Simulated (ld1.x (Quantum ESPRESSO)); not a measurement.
**How hard is this astatine TM semilocal potential?**

- Element: At
- Generator: ld1.x (Quantum ESPRESSO) 7.5
- Type: norm-conserving Troullier–Martins (semilocal form)
- Functional: LDA (PZ)
- Relativity: scalar-relativistic
- Frozen core: [Xe] 4f14 5d10
- Valence charge: 7
- Reference configuration: 6s1.75 6p5.25
- Partial waves: 6s (bound): rc 1.35 bohr; 6p (bound): rc 1.85 bohr; 6d channel at 0.15 Ry: rc 1.80 bohr
- Local potential: the d channel
- Core correction: Bessel-smoothed model core inside 1.10 bohr

The pseudo-atom Hamiltonian at the reference potential is diagonalised in spherical Bessel functions j_l(qr) that vanish at 20 bohr, with q² up to the cutoff. All-electron valence levels (Ry): 6s -1.4631, 6p -0.5152.

Q: How do the lowest levels (Ry) of each channel move with the cutoff, and are there ghosts?

A:

```json
{"cutoff (Ry)": "8", "s #1": "-1.2046", "p #1": "-0.4934", "d #1": "0.0603", "Σ f·Δε (mRy)": "566.8"}
{"cutoff (Ry)": "18", "s #1": "-1.2727", "p #1": "-0.5041", "d #1": "0.0594", "Σ f·Δε (mRy)": "391.4"}
{"cutoff (Ry)": "30", "s #1": "-1.3804", "p #1": "-0.5132", "d #1": "0.0591", "Σ f·Δε (mRy)": "155.3"}
{"cutoff (Ry)": "50", "s #1": "-1.4550", "p #1": "-0.5146", "d #1": "0.0590", "Σ f·Δε (mRy)": "17.3"}
{"cutoff (Ry)": "70", "s #1": "-1.4568", "p #1": "-0.5151", "d #1": "0.0589", "Σ f·Δε (mRy)": "11.7"}
{"cutoff (Ry)": "110", "s #1": "-1.4597", "p #1": "-0.5152", "d #1": "0.0589", "Σ f·Δε (mRy)": "6.2"}
{"cutoff (Ry)": "160", "s #1": "-1.4617", "p #1": "-0.5152", "d #1": "0.0589", "Σ f·Δε (mRy)": "2.5"}
{"cutoff (Ry)": "260", "s #1": "-1.4630", "p #1": "-0.5152", "d #1": "0.0589", "Σ f·Δε (mRy)": "0.2"}
{"cutoff (Ry)": "400", "s #1": "-1.4631", "p #1": "-0.5152", "d #1": "0.0589", "Σ f·Δε (mRy)": "0.0"}
```

Result: no extra level below or beside the all-electron valence levels (s, p, d tested); the semilocal form is local in each channel, so this says nothing of the separable form that plane-wave codes build from it; 10 mRy is reached at 100 Ry and 1 mRy at 200 Ry.

The run behind this needed 2.8 s of wall time on one thread (processor not recorded).
